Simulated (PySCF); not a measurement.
Mayer bond orders and bond lengths

C7H10N2.
SMILES with atom numbers: `[CH2:1]=[CH:2][n:3]1[n:4][cH:5][cH:6][c:7]1[CH2:8][CH3:9]` (hydrogens: H10, H11 on C1; H12 on C2; H13 on C5; H14 on C6; H15, H16 on C8; H17, H18, H19 on C9)

Structure used (GFN2-xTB), in Å, numbered top down from 1:
```xyz
19
C7H10N2 angstrom
C      2.688   -1.272    0.292
C      1.445   -0.997   -0.074
N      0.878    0.263    0.055
N      1.578    1.277    0.577
C      0.781    2.321    0.560
C     -0.469    1.990    0.013
C     -0.378    0.655   -0.308
C     -1.409   -0.249   -0.890
C     -2.125   -1.055    0.198
H      3.097   -2.259    0.179
H      3.314   -0.508    0.715
H      0.788   -1.739   -0.502
H      1.119    3.267    0.935
H     -1.311    2.636   -0.128
H     -2.139    0.365   -1.419
H     -0.955   -0.928   -1.616
H     -2.877   -1.702   -0.247
H     -1.420   -1.671    0.753
H     -2.616   -0.384    0.899
```

Bond orders from the PBE0/pcSseg-1 density (PySCF). Isolated species at its GFN2-xTB geometry (one conformer only).

(1) Where do the orders between heavy atoms depart from those drawn in the SMILES?

(2) Give the Mayer order of every bond, beside its length.

Results:

(1) The largest departure is 0.494, at C7–N3 (drawn aromatic, 1.006), counting aromatic bonds as 1.5. The bonds drawn aromatic range from 1.01 to 1.56.

(2) 
| bond | drawn as | length (Å) | Mayer order |
| --- | --- | --- | --- |
| C1–C2 | double | 1.325 | 1.939 |
| C2–N3 | single | 1.387 | 0.974 |
| N3–N4 | aromatic | 1.339 | 1.197 |
| N4–C5 | aromatic | 1.313 | 1.558 |
| C5–C6 | aromatic | 1.404 | 1.327 |
| C6–C7 | aromatic | 1.376 | 1.413 |
| C7–C8 | single | 1.490 | 1.060 |
| C8–C9 | single | 1.531 | 1.034 |
| C7–N3 | aromatic | 1.365 | 1.006 |
| C1–H10 | single | 1.074 | 0.948 |
| C1–H11 | single | 1.075 | 0.932 |
| C2–H12 | single | 1.080 | 0.943 |
| C5–H13 | single | 1.072 | 0.981 |
| C6–H14 | single | 1.071 | 0.996 |
| C8–H15 | single | 1.092 | 0.937 |
| C8–H16 | single | 1.093 | 0.928 |
| C9–H17 | single | 1.087 | 0.967 |
| C9–H18 | single | 1.088 | 0.966 |
| C9–H19 | single | 1.087 | 0.967 |

By pair of heavy elements: C–C: lowest C8–C9 (1.034, 1.531 Å), highest C1–C2 (1.939, 1.325 Å). C–N: lowest C2–N3 (0.974, 1.387 Å), highest N4–C5 (1.558, 1.313 Å).

Q: Sum the orders of all bonds at each heavy atom with more than one neighbour and set the sums beside the valence in the SMILES.

A: C1 3.819 (drawn 4), C2 3.856 (drawn 4), N3 3.177 (drawn 3), N4 2.755 (drawn 3), C5 3.866 (drawn 4), C6 3.736 (drawn 4), C7 3.479 (drawn 4), C8 3.959 (drawn 4), C9 3.934 (drawn 4). Orders between atoms that aren't bonded are not in these sums.

For a closed shell the Mayer order of atoms A and B is Σ (PS)μν (PS)νμ over the basis functions μ on A and ν on B, with P the density and S the overlap matrix.

Run time: the PBE0/pcSseg-1 NMR shielding run behind this (19 atoms in its input) took 34 s of wall time on one thread of Arm Neoverse V1, with a peak memory of 0.9 GiB. The host was shared, so the time is rough.
